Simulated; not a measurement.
Values are calculated unless marked as measured or tabulated.
Rb, 37 electrons, occupied as [Ar] 3d10 4p6 5s1 4f2 (not the ground configuration). Code: a radial shooting solver on a logarithmic mesh with Libxc functionals. Model: Dirac Kohn-Sham, PBE, spin-unpolarised, spherical densities, finite nucleus; open shells fill j = l - 1/2 first; Fermi nuclear charge, rms radius 4.2036 fm.

Spin-orbit splittings of the eigenvalues, e(l+1/2) - e(l-1/2), with zeta = 2 splitting/(2l+1) and mean radii in bohr:

shell,occ.,splitting (eV),zeta (eV),<r> j=l-1/2,<r> j=l+1/2
2p,6,60.79,40.53,0.1523,0.1563
3p,6,9.149,6.099,0.5110,0.5214
3d,10,1.558,0.6232,0.5209,0.5246
4p,6,1.088,0.7254,1.553,1.581
4f,2,0.00004163,0.00001189,9.882,9.882

Timing: the run behind this took 0.17 s of wall time on one thread (processor not recorded).
